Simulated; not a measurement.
Consider the ligand exchange at the Si–N bond: `CC[SiH](N)[SiH3]` + HCl → `CC[SiH]([SiH3])Cl` + NH₃.

Isolated molecules relaxed with PBE0-D4/def2-TZVP; ΔE leaves out vibrations. CCSD(T)/CBS is the MP2 limit (def2-TZVPP, def2-QZVPP) plus CCSD(T) − MP2 in def2-TZVPP, frozen cores. This one scheme is used for every species. Functionals use def2-TZVPP. One conformer a species, not always the lowest.

Problem. Is it downhill or uphill in electronic energy at CCSD(T)/CBS, and by how much? (An estimate is asked.)

Solution. Computed: Downhill: ΔE = -14.5 kcal/mol.

Problem. What do these levels give: PBE0-D4, ωB97X-V, PBE, HF/def2-TZVPP, HF/def2-QZVPP, CCSD/CBS(def2)? (Estimate.)

Solution. The program gave: PBE0-D4 -14.9, ωB97X-V -14.3, PBE -15.0, HF/def2-TZVPP -14.5, HF/def2-QZVPP -14.4, CCSD/CBS(def2) -14.3 kcal/mol.

Largest T1 diagnostic among the species: 0.011.

Wall times of runs on species here: PBE0-D4/def2-TZVP relaxation (4 runs), 0.65 to 25 s each. They ran on 2 threads of AMD EPYC 7R13 (where recorded), plus one NVIDIA H100 GPU for 2 of the runs. Some shared hosts and GPUs; development build.
